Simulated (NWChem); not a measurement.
```
              SMILES           formula       geometry optimised at
-  -----------------  ----------------  --------------------------
A            Br[Si]N  SiNH2Br, singlet  B3LYP/6-31G* (spherical d)
B           C=C(C)Br            C3H5Br               PBE0/def2-SVP
C  O[SiH2][GeH2][Cl]         GeSiH5OCl               PBE0/def2-SVP
D         CB(F)C(F)F           C2H4BF3               PBE0/def2-SVP
```

Task: Rank by dipole moment, lowest first, as NWChem gives it at B3LYP/aug-pcseg-1. Flexible species stand in one conformer each, which need not be the lowest.

Result: D (1.06 D), B (1.71 D), C (2.12 D), A (2.95 D)
